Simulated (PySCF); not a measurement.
Molecule: SMILES NC1CCCCC1, C6H13N.

Bonds (- single, = double, # triple, : aromatic): N1-C2, C2-C3, C3-C4, C4-C5, C5-C6, C6-C7, C7-C2. N1 carries H8, H9; C2 carries H10; C3 carries H11, H12; C4 carries H13, H14; C5 carries H15, H16; C6 carries H17, H18; C7 carries H19, H20. H11, H13, H15, H17, H19 are cis to N1 on the ring; H12, H14, H16, H18, H20 are trans to N1 on the ring.

Geometry PBE0-D3(BJ)/def2-SVP throughout; GIAO in PySCF 2.14, gas phase, one conformer, non-relativistic; equivalent atoms averaged; functional PBE0.

For orientation, 6-31G gives these shifts δ (against NH3, TMS at the same level): N1 45.0, C2 48.9, C4/C6 26.6, H10 2.60, H12/H20 1.86, H13/H17 1.68, H16 1.51, H15 1.26, H11/H19 0.90 ppm.

A run gave: N1 43.6, C2 48.4, C4/C6 25.9, H10 2.46, H12/H20 1.80, H13/H17 1.64, H16 1.52, H15 1.18, H11/H19 0.87 ppm (shifts δ (against NH3, TMS at the same level)).

Task: Which basis set was used in that run?
A. cc-pVDZ
B. 6-31G*
C. def2-TZVP
D. aug-cc-pVDZ
E. pcSseg-0

Result: B. C2 tells them apart best: 6-31G* gives 48.4, cc-pVDZ gives 52.2, pcSseg-0 gives 51.9, aug-cc-pVDZ gives 51.7, def2-TZVP gives 54.0 ppm.

Wall times with 20 atoms in the input: PBE0/pcSseg-0 NMR shielding, 9.3 s; PBE0/6-31G NMR shielding, 11 s; PBE0/6-31G* NMR shielding, 15 s; PBE0/cc-pVDZ NMR shielding, 22 s; PBE0/aug-cc-pVDZ NMR shielding, 54 s; PBE0/def2-TZVP NMR shielding, 59 s. They ran on one thread (processor not recorded). This isn't a like-for-like benchmark.
